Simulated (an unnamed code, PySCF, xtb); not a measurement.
Energy difference R1 → P1, each structure at its B3LYP-D3(BJ)/def2-TZVP stationary point, reached from a drawn start; harmonic modes at that level show minima.
R1, GeH8O2Si (SMILES O.[SiH3][O][GeH3]) (charge 0, multiplicity 1):
```xyz
12

Si     1.7757    -0.5757    -0.4114
O      0.2769     0.0095    -0.0715
Ge    -1.3211    -0.1987    -0.8860
H      2.2056    -0.1564    -1.7679
H      2.7067    -0.0268     0.5980
H      1.7941    -2.0577    -0.3532
H     -1.0301    -0.7904    -2.2783
H     -2.1484    -1.1560    -0.0243
H     -1.9325     1.2015    -0.9837
O     -1.0461     1.0306     2.2344
H     -0.3504     0.7381     1.6257
H     -0.9305     1.9820     2.3182
```
P1, GeH8O2Si (SMILES O[SiH3].[OH][GeH3]) (charge 0, multiplicity 1, Z-matrix in Å and degrees):
```
O
H 1 0.9622
Ge 1 1.8121 2 114.00
H 3 1.5280 1 103.24 2 179.67
H 3 1.5377 4 112.72 1 -117.31
H 3 1.5383 4 112.66 5 -126.31
H 1 1.8032 2 119.15 3 -135.59
O 7 0.9747 1 167.95 2 156.42
Si 8 1.6410 7 117.75 1 72.51
H 9 1.4788 8 106.92 7 -176.21
H 9 1.4860 10 109.11 8 121.92
H 9 1.4877 10 109.00 11 116.95
```

```csv
level,reaction energy (meV),"minus MP2/CBS(def2-TZVPPD, def2-QZVPPD) + ΔCCSD(T)/def2-TZVPPD"
GFN2-xTB,-156.0,-248.9
HF/def2-SVPD,139.9,47.0
PBE-D4/def2-TZVPPD,37.9,-55.0
BLYP-D3(BJ)/def2-TZVPPD,60.3,-32.6
BLYP-D4/def2-TZVPPD,58.7,-34.2
r2SCAN-D4/def2-TZVPPD,57.5,-35.4
B97M-V/def2-TZVPPD,65.1,-27.8
B3LYP/def2-TZVPPD,32.9,-60.0
B3LYP-D4/def2-TZVPPD,68.3,-24.6
CAM-B3LYP-D4/def2-TZVPPD,57.2,-35.7
CCSD/def2-SVPD,147.2,54.3
CCSD/def2-TZVPPD,99.3,6.4
CCSD(T)/def2-SVPD,145.9,53.0
"MP2/CBS(def2-TZVPPD, def2-QZVPPD) + ΔCCSD(T)/def2-TZVPPD",92.9,0.0
```

 The comparison column counts from a level with limits of its own.

P less R. No zero-point or thermal terms; no spin–orbit coupling. One arrangement of each flexible species, with no search for the lowest. No counterpoise correction.

Cores are frozen in the correlated methods. In cc and def2 sets filled d and f shells under p-block atoms count as core. CBS: X⁻³ extrapolation of the correlation energy, Hartree–Fock from the larger set.

Programs: unnamed code (Gaussian orbitals); PySCF for the D3/D4 terms; xtb for the GFN methods. No computed number here is a measurement.

The unnamed code is an electronic-structure program.
